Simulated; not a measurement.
Species: the neodymium ion Nd4+. Configuration: [Xe] 6p2 (not the ground configuration).

All-electron calculation, scalar-relativistic Kohn-Sham, LDA (Slater exchange, VWN5 correlation), spin-unpolarised, spherical densities, point nucleus. Program: a radial shooting solver on a logarithmic mesh with Libxc functionals.

Energy parts (Ry):
| part | energy |
|---|---|
| total | -19223.1897 |
| kinetic | 20457.9436 |
| electron-nucleus | -46386.2003 |
| Hartree | 7128.8903 |
| exchange-correlation | -423.8233 |

Orbitals (lengths in bohr, moments of r in powers of bohr; <r^-3> diverges for s and p1/2; r(max) is where P^2 peaks; r(90%) holds 90 % of the orbital's charge):
| orbital | occ. | eigenvalue (Ry) | r(max) | <r^-3> | r(90%) |
|---|---|---|---|---|---|
| 1s | 2 | -3192.711 | 0.01511 | - | 0.0427 |
| 2s | 2 | -521.5856 | 0.08558 | - | 0.156 |
| 2p | 6 | -467.0822 | 0.06895 | 9004 | 0.145 |
| 3s | 2 | -118.2059 | 0.2441 | - | 0.391 |
| 3p | 6 | -101.0199 | 0.2390 | 1831 | 0.396 |
| 3d | 10 | -77.10276 | 0.1962 | 249.8 | 0.378 |
| 4s | 2 | -28.22703 | 0.5625 | - | 0.862 |
| 4p | 6 | -22.51586 | 0.5858 | 416.1 | 0.919 |
| 4d | 10 | -14.37578 | 0.6098 | 48.25 | 1.02 |
| 5s | 2 | -7.30315 | 1.239 | - | 1.89 |
| 5p | 6 | -5.64709 | 1.361 | 81.34 | 2.11 |
| 5d | 0 | -3.43546 | 1.641 | 7.310 | 2.68 |
| 6s | 0 | -2.68792 | 2.650 | - | 3.88 |
| 6p | 2 | -2.19524 | 3.000 | 19.53 | 4.38 |
| 7p | 0 | -1.13165 | 5.514 | 8.101 | 7.53 |

The highest occupied level is 6p at -29.868 eV. The configuration is held as typed, so some empty levels lie below it. The density falls to 0.001 e/bohr^3 at r = 4.53 bohr. Summed over all electrons, <r^2> = 50.77 bohr^2, which gives a Langevin (diamagnetic) susceptibility term of -40.2 x 10^-6 cm^3/mol.

Run time: the run behind this took 0.18 s of wall time on one thread (processor not recorded).
